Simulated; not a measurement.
Results of a calculation; reference values are marked as such.
Trend from Ac to Lr: ionisation energy by Delta-SCF between NIST ground configurations, and size. Level of theory: scalar-relativistic Kohn-Sham, BLYP, spin-polarised, spherical densities, point nucleus; open shells are filled with parallel spins first (spin-orbit coupling, left out, can overturn this in heavy ions) (a radial shooting solver on a logarithmic mesh with Libxc functionals).

species      configuration  IE (eV)  NIST (eV)       kind  outermost  <r> outermost (bohr)  r at 0.001 e/bohr^3 (bohr)
Ac            [Rn] 6d1 7s2    5.027      5.380       exp.         7s                  4.39                        5.53
Th            [Rn] 6d2 7s2    6.255      6.307       exp.         7s                  4.16                        5.46
Pa        [Rn] 5f2 6d1 7s2    5.436        5.9  semi-emp.         7s                  4.22                        5.41
U         [Rn] 5f3 6d1 7s2    5.503      6.194       exp.         7s                  4.17                        5.36
Np        [Rn] 5f4 6d1 7s2    6.241      6.266       exp.         7s                  4.11                        5.31
Pu            [Rn] 5f6 7s2    5.892      6.026       exp.         7s                  4.24                        5.22
Am            [Rn] 5f7 7s2    5.943      5.974       exp.         7s                  4.19                        5.18
Cm        [Rn] 5f7 6d1 7s2    5.450      5.992       exp.         7s                  3.96                        5.20
Bk            [Rn] 5f9 7s2    6.233      6.198       exp.         7s                  4.04                        5.10
Cf           [Rn] 5f10 7s2    6.350      6.282       exp.         7s                  3.97                        5.07
Es           [Rn] 5f11 7s2    6.460      6.368       exp.         7s                  3.91                        5.03
Fm           [Rn] 5f12 7s2    6.566        6.5  semi-emp.         7s                  3.85                        5.00
Md           [Rn] 5f13 7s2    6.669        6.6  semi-emp.         7s                  3.80                        4.97
No           [Rn] 5f14 7s2    6.770      6.626       exp.         7s                  3.75                        4.93
Lr       [Rn] 5f14 7s2 7p1    3.839       4.96       exp.         7p                  5.23                        5.26

Reference values: NIST Atomic Spectra Database (exp. = measured, semi-emp. = semi-empirical, theory = theoretical value adopted there). Open shells are spherical and high-spin; term and fine-structure splittings are not resolved. Spin-orbit splitting is averaged out at the scalar-relativistic level.

Cost: 30 timed runs behind this needed 0.34 to 0.44 s of wall time each (median 0.4 s), on one thread (processor not recorded).
